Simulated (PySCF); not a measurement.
Order these species by their calculated properties.

All species are isolated and taken at one optimised geometry, non-relativistic unless stated. Electronic properties by PySCF.

The conformers computed, where there is a choice (atom-mapped SMILES and torsion angles):
- `[CH:1]#[C:2][C@@H:3]([CH2:4][Cl:5])[CH2:6][CH:7]=[CH2:8]`: C2–C3–C4–Cl5 -172°, C2–C3–C6–C7 -62°, C3–C6–C7–C8 -118°
- `[CH2:1]=[CH:2][c:3]1[n:4][n:5][c:6]([CH3:7])[nH:8]1`: C1–C2–C3–N4 0°
- `[N:1]#[C:2][C@@H:3]1[CH2:4][C@:5]1([Cl:6])[CH:7]([Cl:8])[Cl:9]`: C4–C5–C7–Cl8 -155°
- `[CH3:1][CH2:2][CH2:3][S:4][CH3:5]`: C1–C2–C3–S4 -177°, C2–C3–S4–C5 -72°
- `[CH3:1][C:2]([CH3:3])([CH3:4])[SH:5]`: H–S5–C2–C1 -60°
- `[CH3:1][NH:2][Si@@H:3]([CH2:4][SiH3:5])[SiH2:6][NH2:7]`: C1–N2–Si3–C4 -75°, N2–Si3–C4–Si5 -169°, N2–Si3–Si6–N7 168°, H–N7–Si6–Si3 177°, H–N7–Si6–Si3 -45°
- `[CH2:1]=[CH:2][N:3]([SiH2:4][CH3:5])[CH:6]([CH3:7])[CH3:8]`: C1–C2–N3–Si4 6°, C2–N3–Si4–C5 173°, C2–N3–C6–C7 59°
- `[CH3:1][c:2]1[cH:3][cH:4][cH:5][cH:6][c:7]1[C:8](=[O:9])[Cl:10]`: C6–C7–C8–O9 -167°
- `[CH3:1][O:2][CH:3]([O:4][CH3:5])[O:6][C:7]([F:8])([F:9])[F:10]`: C1–O2–C3–O4 -168°, O2–C3–O4–C5 -50°, O2–C3–O6–C7 -156°, C3–O6–C7–F8 -62°
- `[CH3:1][CH2:2][C:3]([CH3:4])([CH3:5])[PH2+:6][CH3:7]`: C1–C2–C3–C4 172°, C2–C3–P6–C7 52°
- `[CH3:1][C:2]#[C:3][c:4]1[cH:5][cH:6][cH:7][c:8]([OH:9])[cH:10]1`: H–O9–C8–C7 180°

Question: Rank by static isotropic polarisability, highest first (B3LYP/def2-SVPD at GFN2-xTB geometries).
A. `N#C[C@@H]1C[C@]1(Cl)C(Cl)Cl`
B. `CCCSC`
C. `C=CC1=NN=C(C)N1`
D. `C#C[C@@H](CCl)CC=C`

Answer: A (100.9 au), D (95.9 au), C (84.3 au), B (73.2 au).

Question: Rank by dipole moment, lowest first (PBE0/pcSseg-1 at GFN2-xTB geometries).
A. `C=CN([SiH2]C)C(C)C`
B. `N[SiH2][Si@H](C[SiH3])NC`
C. `CC(C)(C)S`
D. `C1(Cl)C=C(CCC=1)C`
E. `Cc1ccccc1C(=O)Cl`

Answer: B (0.78 D), C (1.81 D), A (2.03 D), D (2.68 D), E (3.85 D).

Question: Give the two extremes of that set in atomic units.

Answer: `CN[Si@@H](C[SiH3])[SiH2]N`: 0.31 au; `Cc1ccccc1C(=O)Cl`: 1.52 au.

Question: Rank by HOMO energy, highest first (PBE0/pcSseg-1 at GFN2-xTB geometries).
A. `CC1=CC(Cl)=CCC1`
B. `C=CN([SiH2]C)C(C)C`
C. `CCC(C)(C)[PH2+]C`
D. `CC(C)(C)S`
E. `Cc1ccccc1C(=O)Cl`
F. `CN[Si@@H](C[SiH3])[SiH2]N`
G. `COC(OC)OC(F)(F)F`

Answer: B (-5.75 eV), A (-6.21 eV), F (-6.49 eV), D (-6.69 eV), E (-7.71 eV), G (-8.61 eV), C (-13.61 eV).

Question: By how much do the two ends of that ranking differ?

Answer: By 7.86 eV, between `C=CN([SiH2]C)C(C)C` and `CCC(C)(C)[PH2+]C`.

Question: Rank by electronic spatial extent ⟨r²⟩ about the centre of nuclear charge, highest first (B3LYP/def2-SVPD at GFN2-xTB geometries).
A. `C#C[C@@H](CCl)CC=C`
B. `C1[C@@](C(Cl)Cl)(Cl)[C@@H]1C#N`
C. `CCCSC`
D. `C=Cc1nnc(C)[nH]1`

Answer: B (1738 bohr²), A (1324 bohr²), D (1037 bohr²), C (771 bohr²).

Question: By how much do the two ends of that ranking differ?

Answer: By 967 bohr², between `N#C[C@@H]1C[C@]1(Cl)C(Cl)Cl` and `CCCSC`.

Question: Rank by HOMO–LUMO gap, lowest first (PBE0/pcSseg-1 at GFN2-xTB geometries).
A. `CN[Si@@H](C[SiH3])[SiH2]N`
B. `O=C(Cl)c1c(cccc1)C`
C. `CCC(C)(C)[PH2+]C`
D. `CC(C)(C)S`

Answer: B (5.57 eV), A (6.14 eV), D (7.25 eV), C (9.53 eV).

Question: Rank by smallest rotational constant, lowest first (GFN2-xTB).
A. `CC#Cc1cccc(O)c1`
B. `CN[Si@@H](C[SiH3])[SiH2]N`
C. `COC(OC)OC(F)(F)F`
D. `N#C[C@@H]1C[C@]1(Cl)C(Cl)Cl`

Answer: A (0.572 GHz), B (0.650 GHz), D (0.714 GHz), C (0.785 GHz).

Question: Give the two extremes of that set in cm⁻¹.

Answer: `CC#Cc1cccc(O)c1`: 0.0191 cm⁻¹; `COC(OC)OC(F)(F)F`: 0.0262 cm⁻¹.

Wall times: PBE0/pcSseg-1 NMR shielding (8 runs, 15 to 23 atoms), 13 s to 2.1 min each; TDDFT B3LYP/def2-SVPD (4 runs, 13 to 17 atoms), 30 to 88 s each. They ran on one thread of various Arm Neoverse and Intel Xeon processors (where recorded). The times give a sense of scale, and aren't a controlled comparison. Some hosts were shared with other jobs.
